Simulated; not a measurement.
Reactions of CH7FGeSi (`[CH3][GeH]([F])[SiH3]`).

Program: an electronic-structure code. Geometries: PBE0-D4/def2-TZVP. ΔE: electronic, gas phase. CCSD(T)/CBS is the MP2 limit (def2-TZVPP, def2-QZVPP) plus CCSD(T) − MP2 in def2-TZVPP, frozen cores. This one scheme is used for every species. DFT in def2-TZVPP. Elements past krypton have def2 core potentials. For Ga, Ge, In outer-core shells are correlated without core-valence functions, which leaves a few kJ/mol of doubt a bond. Scalar relativity is left out up to krypton. Each species was taken in one conformer, which may not be the lowest.

| reaction | CCSD/CBS(def2) (kcal/mol) | B2PLYP (kcal/mol) | CCSD(T)/CBS(def2) (kcal/mol) |
| --- | --- | --- | --- |
| `[CH3][GeH]([F])[SiH3]` + `[CH3][GaH][SiH3]` → `[CH3][Ga]([SiH3])[GeH]([CH3])[SiH3]` + H–F | 2.3 | 5.6 | 1.0 |
| `[CH3][GeH]([F])[SiH3]` + NH₃ → `[NH2][GeH]([F])[SiH3]` + CH₄ | -7.2 | -8.4 | -7.2 |
| `[CH3][GeH]([F])[SiH3]` → `C[SiH](F)[GeH3]` | -20.0 | -18.8 | -19.7 |
| `[CH3][GeH]([F])[SiH3]` + `C[C@@H]1O[C@H]1F` → `[CH3][GeH]([F])[SiH2]F` + `CC1CO1` | -41.4 | -39.9 | -40.8 |
| `[CH3][GeH]([F])[SiH3]` + `BN` → `B[NH][GeH]([CH3])[F]` + SiH₄ | -2.8 | -2.6 | -2.8 |
| `[CH3][GeH]([F])[SiH3]` + `[NH2][GeH3]` → `[SiH3][NH][GeH3]` + `[CH3][GeH2][F]` | -10.7 | -10.4 | -10.3 |
| `[CH3][GeH]([F])[SiH3]` + `CC(C)(C)[NH][InH2]` → `[CH3][GeH]([F])[NH]C(C)(C)C` + `[SiH3][InH2]` | -4.8 | -4.4 | -4.0 |
| `[CH3][GeH]([F])[SiH3]` + CH₄ → `[CH3][GeH]([CH3])[SiH3]` + H–F | 18.4 | 21.5 | 17.8 |
| `[CH3][GeH]([F])[SiH3]` + `[CH3][Ge]([F])([F])[Cl]` → `[CH3][Ge]([F])([SiH3])[Cl]` + `[CH3][GeH]([F])[F]` | -3.0 | -3.0 | -3.0 |
| `[CH3][GeH]([F])[SiH3]` + H₂ → `[CH3][GeH2][F]` + SiH₄ | -3.0 | -3.6 | -1.8 |

Largest T1 diagnostic: 0.014, for `CC(C)(C)[NH][InH2]`.

Wall times of runs on species here (2 to 22 atoms): PBE0-D4/def2-TZVPP single point (25 runs), 0.05 to 7.5 s each on 2 to 6 threads, plus one NVIDIA H100 GPU for 5 of the runs; PBE0-D4/def2-TZVP vibrational analysis (19 runs), 0.15 s to 4.8 min each on 2 to 4 threads, plus one NVIDIA H100 GPU for one of the runs. They ran on various AMD EPYC, Arm Neoverse and Intel Xeon processors (where recorded). Some hosts and some GPUs were shared, so the times are rough. The program was a development build.
